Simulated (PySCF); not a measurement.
Species: Cu(hfac)(CNMe) (`C[N+]#[C-]->[Cu]1[O]C(=CC(=[O]->1)C(F)(F)F)C(F)(F)F`). The columns A, B, C and D hold Mulliken, IAO, Hirshfeld and ESP-fitted charges (e) of one PBE0/pcSseg-1 (pcSseg-2 on Cu) density (PySCF), in a shuffled order. Coordinates in Å (PBE0-D3(BJ)/def2-SVP); the density's dipole moment is (-4.73, -7.61, 0.95) D.

| atom | x | y | z | A | B | C | D |
| --- | --- | --- | --- | --- | --- | --- | --- |
| Cu1 | -0.567 | -0.856 | 0.175 | +0.730 | +0.304 | +0.755 | +0.447 |
| O2 | 1.338 | -0.487 | -0.260 | -0.655 | -0.246 | -0.550 | -0.557 |
| C3 | 1.817 | 0.657 | -0.399 | +0.773 | +0.089 | +0.288 | +0.241 |
| C4 | 3.327 | 0.711 | -0.701 | +0.461 | +0.250 | +0.781 | +0.828 |
| F5 | 3.827 | -0.498 | -0.890 | -0.176 | -0.085 | -0.261 | -0.250 |
| F6 | 3.981 | 1.282 | 0.315 | -0.184 | -0.094 | -0.278 | -0.268 |
| F7 | 3.568 | 1.440 | -1.794 | -0.183 | -0.091 | -0.279 | -0.267 |
| C8 | 1.164 | 1.893 | -0.300 | -1.071 | -0.154 | -0.366 | -0.277 |
| C9 | -0.199 | 1.998 | 0.014 | +0.769 | +0.089 | +0.288 | +0.241 |
| C10 | -0.759 | 3.428 | 0.120 | +0.475 | +0.250 | +0.781 | +0.828 |
| F11 | -2.072 | 3.425 | 0.279 | -0.180 | -0.085 | -0.261 | -0.250 |
| F12 | -0.472 | 4.136 | -0.976 | -0.186 | -0.090 | -0.279 | -0.267 |
| F13 | -0.213 | 4.063 | 1.162 | -0.188 | -0.094 | -0.279 | -0.268 |
| O14 | -1.016 | 1.081 | 0.235 | -0.656 | -0.246 | -0.550 | -0.557 |
| H15 | 1.736 | 2.805 | -0.468 | +0.282 | +0.032 | +0.171 | +0.129 |
| C16 | -1.525 | -2.392 | 0.391 | -0.527 | -0.015 | -0.125 | +0.284 |
| N17 | -2.129 | -3.384 | 0.506 | +0.424 | -0.027 | -0.080 | -0.451 |
| C18 | -2.853 | -4.581 | 0.640 | -0.481 | -0.017 | -0.312 | -0.063 |
| H19 | -3.748 | -4.415 | 1.257 | +0.191 | +0.077 | +0.184 | +0.159 |
| H20 | -2.226 | -5.349 | 1.115 | +0.191 | +0.077 | +0.185 | +0.159 |
| H21 | -3.164 | -4.940 | -0.352 | +0.191 | +0.078 | +0.186 | +0.159 |

Q: Which column most likely holds the ESP-fitted charges?

A: A. Σ q r misses the density's dipole by 0.04 D (A), 0.35 D (B), 0.46 D (D), 0.76 D (C). Charges fitted to the outside potential are the only set here that is tied to the molecule's multipoles.

Q: And the Hirshfeld charges?

A: B. The mean sizes are 0.119 e (B), 0.331 e (D), 0.345 e (C), 0.427 e (A), and Hirshfeld charges are commonly the smallest of these schemes.

As computed, A = ESP-fitted, B = Hirshfeld, C = IAO, D = Mulliken. Hydrogens on carbon: ESP-fitted +0.19 to +0.28, Hirshfeld +0.03 to +0.08, IAO +0.17 to +0.19, Mulliken +0.13 to +0.16 e.

The Mulliken scheme gives each basis function's population to the atom it is centred on and halves the overlap population of two atoms between them. The IAO scheme counts the electrons in orthogonalised intrinsic atomic orbitals, a minimal basis polarised so that it spans the occupied orbitals exactly.

Geometry: PBE0-D3(BJ)/def2-SVP; no solvent, vibrations or thermal averaging.

Time and hardware: the PBE0/pcSseg-1 Cu:pcSseg-2 NMR shielding run behind this (21 atoms in its input) took 1.8 min on 2 threads of Intel Xeon 6975P-C, with a peak memory of 3.5 GiB. The host was shared with other jobs, which can slow a run.
